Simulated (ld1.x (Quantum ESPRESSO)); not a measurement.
# At (Z = 85): RRKJ pseudisation with PBE, scalar-relativistic reference atom.

```json
{
  "Element": "astatine",
  "Generator": "ld1.x (Quantum ESPRESSO) 7.5",
  "Type": "norm-conserving RRKJ (Kleinman–Bylander form)",
  "Functional": "PBE",
  "Relativity": "scalar-relativistic",
  "Frozen core": "[Xe] 4f14 5d10",
  "Valence charge": "7",
  "Reference configuration": "6s1.75 6p5.25",
  "Partial waves": "6s (bound): rc 1.85 bohr; 6p (bound): rc 1.95 bohr",
  "Local potential": "the p channel",
  "Core correction": "a·sin(br)/r model core, default radius (core density twice the valence density)",
  "rho0": "0.01"
}
```

All-electron outer shells of the reference configuration (PBE, scalar-relativistic, ld1.x):

| shell | level (eV) | outermost node (bohr) | outermost maximum (bohr) |
| --- | --- | --- | --- |
| 5p | -117.25 | 0.46 | 0.82 |
| 5d | -40.02 | 0.49 | 0.97 |
| 6s | -19.61 | 0.93 | 1.70 |
| 6p | -6.83 | 1.07 | 2.16 |

What the tests gave:

| Item | Value |
| --- | --- |
| Cutoffs needed | 40 Ry and 55 Ry (the cutoffs (Ry, on a coarse ladder) from which the occupation-weighted sum of valence levels, in a spherical-Bessel basis at the reference potential, stays within 10 and 1 mRy of its value at 400 Ry) |
| Ghost test | no extra level below or beside the all-electron valence levels (s, p, d, f tested) (spherical-Bessel basis up to 400 Ry, 20 bohr box) |
| Largest excitation error | -263 meV (all-electron minus pseudo) for 6s2 6p1, out of 7 test configurations |

Generation and tests took about 2.9 s on one core of a shared server CPU.
